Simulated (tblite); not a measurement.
Species: C₇H₁₀Ge.
Numbering: `[CH3:1][C:2]#[C:3][C@H:4]1[CH:5]=[CH:6][CH2:7][GeH2:8]1` (hydrogens: H9, H10, H11 on C1; H12 on C4; H13 on C5; H14 on C6; H15, H16 on C7; H17, H18 on Ge8)

Computed with GFN2-xTB (tblite), gas phase: L-BFGS steps from a force-field or distance-geometry start until the largest atomic force falls under 0.01 eV/Å.

Step 20: E = -596.0147 eV
```
atom  x, y, z in Å  |  force x, y, z in eV/Å
C1      3.7323   -0.0773   -0.2140   -0.038  -0.001  -0.006
C2      2.3243   -0.1834   -0.5459    0.040  -0.002   0.013
C3      1.1598   -0.2568   -0.8254    0.036  -0.018   0.050
C4     -0.2656   -0.3116   -1.0565    0.096  -0.011  -0.003
C5     -0.9560   -1.2525   -0.1011   -0.004   0.040  -0.028
C6     -2.1152   -0.9084    0.4381    0.098   0.016   0.023
C7     -2.7409    0.4094    0.0891   -0.026  -0.004   0.018
Ge8    -1.2068    1.4189   -0.6708    0.000  -0.049   0.011
H9      3.9431    0.9289    0.1559    0.023  -0.079  -0.031
H10     4.3495   -0.2705   -1.0943   -0.051   0.008   0.075
H11     3.9836   -0.8005    0.5656    0.004   0.053  -0.074
H12    -0.4481   -0.6406   -2.0880   -0.002   0.043   0.025
H13    -0.4699   -2.1924    0.1186   -0.008   0.005  -0.013
H14    -2.6280   -1.5570    1.1334   -0.062  -0.013  -0.021
H15    -3.2178    0.8697    0.9533   -0.003  -0.014   0.031
H16    -3.5184    0.2530   -0.6625   -0.021   0.055  -0.011
H17    -1.4829    2.3490   -1.8256   -0.044  -0.025  -0.055
H18    -0.4516    2.2285    0.3536   -0.038  -0.004  -0.005
```

Step 21: E = -596.0167 eV
```
atom  x, y, z in Å  |  force x, y, z in eV/Å
C1      3.7375   -0.0804   -0.2150   -0.045   0.004  -0.002
C2      2.3292   -0.1866   -0.5417    0.028  -0.003   0.005
C3      1.1636   -0.2523   -0.8176   -0.007  -0.036   0.054
C4     -0.2616   -0.3093   -1.0503    0.072   0.013  -0.004
C5     -0.9567   -1.2535   -0.1000   -0.016   0.048  -0.050
C6     -2.1202   -0.9129    0.4338    0.132   0.034   0.031
C7     -2.7435    0.4085    0.0899   -0.016  -0.004   0.027
Ge8    -1.2108    1.4214   -0.6704    0.027  -0.090   0.014
H9      3.9456    0.9260    0.1536    0.047  -0.052  -0.023
H10     4.3511   -0.2732   -1.0973   -0.038   0.007   0.067
H11     3.9912   -0.8017    0.5644    0.013   0.034  -0.061
H12    -0.4385   -0.6332   -2.0852   -0.011   0.033   0.049
H13    -0.4728   -2.1960    0.1163   -0.013   0.026  -0.013
H14    -2.6342   -1.5654    1.1260   -0.057   0.008  -0.044
H15    -3.2112    0.8738    0.9569   -0.012  -0.045   0.031
H16    -3.5273    0.2561   -0.6565   -0.005   0.060  -0.004
H17    -1.4915    2.3409   -1.8317   -0.043  -0.017  -0.061
H18    -0.4587    2.2443    0.3482   -0.055  -0.020  -0.016
```

**Question.** Estimate the geometry and energy of step 22. (The exact step hangs on the optimiser's Hessian estimate; all steps are aligned on step 21, rigid shifts and turns removed.)

**Answer.** E = -596.0188 eV, largest force 0.131 eV/Å
```
atom  x, y, z in Å  |  force x, y, z in eV/Å
C1      3.7423   -0.0835   -0.2162   -0.030   0.009   0.005
C2      2.3346   -0.1900   -0.5371    0.003  -0.004  -0.003
C3      1.1679   -0.2484   -0.8082   -0.046  -0.051   0.051
C4     -0.2560   -0.3066   -1.0435    0.018   0.035  -0.001
C5     -0.9573   -1.2541   -0.0999   -0.015   0.040  -0.054
C6     -2.1239   -0.9170    0.4302    0.115   0.052   0.034
C7     -2.7465    0.4073    0.0912    0.004   0.002   0.031
Ge8    -1.2146    1.4226   -0.6699    0.040  -0.095   0.002
H9      3.9491    0.9219    0.1508    0.068   0.001  -0.006
H10     4.3522   -0.2760   -1.0993   -0.011  -0.001   0.028
H11     3.9997   -0.8024    0.5620    0.024  -0.004  -0.024
H12    -0.4283   -0.6245   -2.0812   -0.016   0.017   0.054
H13    -0.4762   -2.1992    0.1136   -0.014   0.042  -0.016
H14    -2.6417   -1.5740    1.1171   -0.035   0.033  -0.071
H15    -3.2045    0.8773    0.9613   -0.019  -0.073   0.032
H16    -3.5369    0.2606   -0.6500    0.018   0.056   0.010
H17    -1.5014    2.3317   -1.8392   -0.035  -0.023  -0.050
H18    -0.4673    2.2607    0.3421   -0.067  -0.034  -0.024
```

The energy changes by -0.0021 eV. The first-order estimate −F·Δx gives -0.0029 eV and the mean of the old and new forces, exact on a quadratic surface, -0.0021 eV. The step makes an angle of 77° with the force vector and moves no atom by more than 0.020 Å.

What follows is the cost of the whole relaxation. Time: 2.6 s wall. Hardware: one thread of an Intel Xeon at 2.50 GHz, no GPU, shared host.
